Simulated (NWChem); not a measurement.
System: AlH₂OClF₂; SMILES of its parts O.[F][Al]([F])[Cl]

```xyz
7

Al     0.2394    -0.2031     0.0000
F      0.7353    -0.9368     1.4342
F      0.7353    -0.9368    -1.4342
Cl    -0.0725     1.8767     0.0000
O     -1.5149    -1.1224     0.0000
H     -1.4986    -1.7112    -0.7852
H     -1.4986    -1.7112     0.7852
```
Atoms are numbered in this order, from 1.

Results from NWChem. Pople sets run with spherical d functions. Medium grid unless said otherwise, to which SCAN and Minnesota functionals are sensitive. The geometry was optimised at PBE-D3(BJ)/def2-SVP. B3LYP is NWChem's, with the RPA form of VWN correlation. Total energies of different functionals are on different scales.

```tsv
level	energy (Ha)	highest occupied level (eV)	orbital gap (eV)	dipole (D)
B3LYP/6-31G*	-978.9796	-8.57	7.72	5.06
PBE/6-31G*	-978.3416	-7.39	5.97	5.01
BLYP/6-31G*	-978.9028	-7.18	5.74	4.99
TPSSh/6-31G*	-978.9596	-8.11	7.29	5.09
M06-L/6-31G*	-978.9124	-7.81	7.16	5.11
KT2/6-31G*	-988.1576	…	5.95	…
SCAN/6-31G*	-978.9192	-7.82	6.98	5.12
```

Question: What belongs in the gaps?

Answer: 
- KT2/6-31G*, highest occupied level (eV): -7.52
- KT2/6-31G*, dipole (D): 4.95
